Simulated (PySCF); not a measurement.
Finite-field polarisability of Mn⁺ (manganese, charge +1)

[Ar] 3d5 4s1, high-spin 7S determinant. Calculation: PySCF 2.14, in dyall-av2z (16s12p7d2f, 101 functions); the non-relativistic Hamiltonian (point nucleus). Frozen: [Ar]. Energy changes in a uniform field (μhartree):

| axis | F (au) | HF | MP2 | CCSD | CCSD(T) |
| --- | --- | --- | --- | --- | --- |
| x | 0.0022 | -97.470 | -88.843 | -89.444 | -89.278 |
| x | 0.0044 | -389.752 | -355.316 | -357.703 | -357.040 |

Question: Derive α along x at CCSD(T) from the two fields.

Answer: With ΔE = −αF²/2 − γF⁴/24, α = −(16 ΔE(F) − ΔE(2F))/(6F²) = 36.89 bohr³.

Question: And the mean polarisability at each level?

Answer: HF 40.28, MP2 36.71, CCSD 36.96, CCSD(T) 36.89 bohr³.

A double-zeta set is small for polarisabilities.
